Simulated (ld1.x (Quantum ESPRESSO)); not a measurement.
How hard is this Zn TM semilocal potential?

ld1.x (Quantum ESPRESSO) 7.5 input, shortened:

```
&input
   title='Zn', zed=30., rel=1, dft='PZ', iswitch=3,
   config='[Ar] 3d10 4s2 4p0'
 /
 &inputp
   pseudotype=1, tm=.true., lloc=0,
   nlcc=.true., new_core_ps=.true.
 /
3
3P  2  1   6.00   0.00  0.90  0.90  0.0
3D  3  2  10.00   0.00  1.05  1.05  0.0
3S  1  0   2.00   0.00  0.60  0.60  0.0
 &test
   configts(1)='3s2 3p6 3d10 4s2 4p0'
 /
```

Occupied shells without a wave of their own: 4s. They enter only through the test configuration that unscreens the potential, and ld1.x also counts them in the model core charge.

The pseudo-atom Hamiltonian at the reference potential is diagonalised in spherical Bessel functions j_l(qr) that vanish at 20 bohr, with q² up to the cutoff. All-electron valence levels (Ry): 3p -6.1196, 4p -0.0907, 3d -0.7660, 3s -9.4537, 4s -0.4576.

**Question.** How do the lowest levels (Ry) of each channel move with the cutoff, and are there ghosts?

**Answer.**

| cutoff (Ry) | p #1 | p #2 | d #1 | s #1 | s #2 | Σ f·Δε (mRy) |
| --- | --- | --- | --- | --- | --- | --- |
| 8 | -1.3304 | 0.0074 | 0.0121 | -6.8451 | -0.2699 | 42114.5 |
| 18 | -3.3289 | -0.0289 | 0.0120 | -7.9311 | -0.3657 | 27758.5 |
| 35 | -5.3022 | -0.0684 | 0.0118 | -8.0712 | -0.3731 | 15621.9 |
| 55 | -5.9547 | -0.0857 | 0.0115 | -8.6836 | -0.4067 | 10411.8 |
| 90 | -6.1156 | -0.0914 | -0.1438 | -9.2907 | -0.4480 | 6596.6 |
| 140 | -6.1185 | -0.0916 | -0.6870 | -9.4071 | -0.4584 | 894.0 |
| 230 | -6.1197 | -0.0916 | -0.7657 | -9.4328 | -0.4597 | 45.8 |
| 400 | -6.1197 | -0.0916 | -0.7660 | -9.4528 | -0.4611 | 0.0 |

Result: no extra level below or beside the all-electron valence levels (p, d, s tested); the semilocal form is local in each channel, so this says nothing of the separable form that plane-wave codes build from it; 10 mRy is reached at 300 Ry and 1 mRy at over 300 Ry.

ld1.x takes every shell without a wave as core, so the model core holds the 4s electrons as well and exchange and correlation see them twice. This cancels in the reference configuration, but the file is broken for other ones, and its errors say nothing about a proper core correction. Its largest configuration-test error is -1357 meV.

Timing: the calculation behind this took 1.8 s (wall time) on one thread (processor not recorded).
